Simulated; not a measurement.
O3W (SMILES [O]=[W](=[O])=[O]), singlet, geometry from GFN2-xTB (such geometries of metal compounds can be far from the true shape) (core potentials on W), with bond 4-1 at 3.0 times its length.

The program was given this input:
Input:
```yaml
crystal:
  periodic: [false, false, false]
  atoms:
    - {symbol: W, position_ang: [0.00000000, -0.00000000, 0.00000000]}
    - {symbol: O, position_ang: [1.55326011, -0.32437699, -0.69267094]}
    - {symbol: O, position_ang: [-0.50238238, -0.83765245, 1.42953865]}
    - {symbol: O, position_ang: [-3.15263319, 3.48608829, -2.21060313]}
basis:
  gaussian:
    orbitals: def2-SV_P_.json
hamiltonian:
  xc: hf
scf: {lower_state_search: off}
magnetization: {spin_polarized: true}
```
The basis file holds def2-SV(P) in the JSON format of the Basis Set Exchange.

Question: What does this run give for the number of basis functions, total energy?

Answer: 
The number of basis functions is 67 and the total energy comes out as -290.4651 Eh. This is a closed-shell solution (⟨S²⟩ = 0) whose stability was not checked. With the bond stretched this far, a broken-symmetry solution may well lie lower.
